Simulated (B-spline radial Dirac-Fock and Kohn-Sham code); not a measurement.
Compton profile of Fr⁵⁰⁺

System: Fr⁵⁰⁺, [Kr] 4d1.

Input of the calculation (task.json; shells as n, l, electrons):

```json
{"items": [{
  "Z": 87,
  "q": 50,
  "cfg": [[1, 0, 2], [2, 0, 2], [2, 1, 6], [3, 0, 2], [3, 1, 6], [3, 2, 10], [4, 0, 2], [4, 1, 6], [4, 2, 1]],
  "A": 223,
  "rrms": 5.6951,
  "do": ["scatter"],
  "s": [0.0, 0.05, 0.1, 0.15, 0.2, 0.25, 0.3, 0.35, 0.4, 0.45, 0.5, 0.6, 0.7, 0.8, 0.9, 1.0, 1.1, 1.2, 1.4, 1.6, 1.8, 2.0, 2.5, 3.0, 3.5, 4.0, 5.0, 6.0],
  "pz": [0, 0.1, 0.2, 0.3, 0.4, 0.5, 0.6, 0.8, 1.0, 1.2, 1.4, 1.6, 1.8, 2.0, 2.5, 3.0, 4.0, 5.0, 7.0, 10.0, 15.0, 20.0, 30.0, 40.0, 60.0, 100.0],
  "hv_scatter": [1000, 2000, 5000, 8047.8, 10000, 20000, 50000, 200000]
}]}
```

Run with: `python xray_run.py task.json out`

Method: the impulse approximation on relativistic Hartree-Fock (Dirac-Fock) wave functions, averaged over the configuration. Computed with a B-spline atomic structure program. pz is in atomic units of momentum; subshell profiles are per electron, for a selection of subshells; open shells are spread over both j values by their weights.

```csv
pz,J total,J 1s1/2,J 3p1/2,J 3d5/2,J 4d5/2
0,1.475,0.00810,0.0362,0.0263,0.0537
0.5,1.471,0.00809,0.0362,0.0263,0.0537
0.6,1.469,0.00809,0.0362,0.0263,0.0537
0.8,1.464,0.00809,0.0362,0.0263,0.0537
1,1.458,0.00809,0.0362,0.0263,0.0536
1.2,1.450,0.00809,0.0362,0.0263,0.0536
1.4,1.442,0.00809,0.0362,0.0263,0.0536
1.6,1.431,0.00809,0.0362,0.0263,0.0536
1.8,1.420,0.00809,0.0362,0.0263,0.0536
2,1.406,0.00809,0.0362,0.0263,0.0536
2.5,1.368,0.00808,0.0361,0.0263,0.0535
3,1.321,0.00807,0.0360,0.0263,0.0532
4,1.210,0.00805,0.0356,0.0263,0.0518
5,1.085,0.00803,0.0348,0.0262,0.0486
7,0.8548,0.00797,0.0317,0.0258,0.0359
10,0.6352,0.00784,0.0240,0.0240,0.0141
15,0.4085,0.00755,0.0102,0.0173,0.00342
20,0.2481,0.00716,0.00331,0.00990,0.00312
30,0.1046,0.00619,0.00139,0.00235,0.00108
40,0.05171,0.00514,0.00119,0.000525,0.000253
60,0.01718,0.00325,0.000426,3.59e-05,1.71e-05
100,0.003900,0.00117,4.85e-05,< 1e-6,< 1e-6
```

J(0) = 1.475. The 4p3/2 subshell gives the largest part, 20 %.

Mean momentum ⟨p⟩ by subshell (a.u.): 1s1/2 100, 2s1/2 35.8, 2p1/2 46.6, 2p3/2 38.8, 3s1/2 18.2, 3p1/2 21.7, 3p3/2 19.4, 3d3/2 23.2, 3d5/2 22.4, 4s1/2 11.1, 4p1/2 12.4, 4p3/2 11.6, 4d3/2 13.2, 4d5/2 12.9.
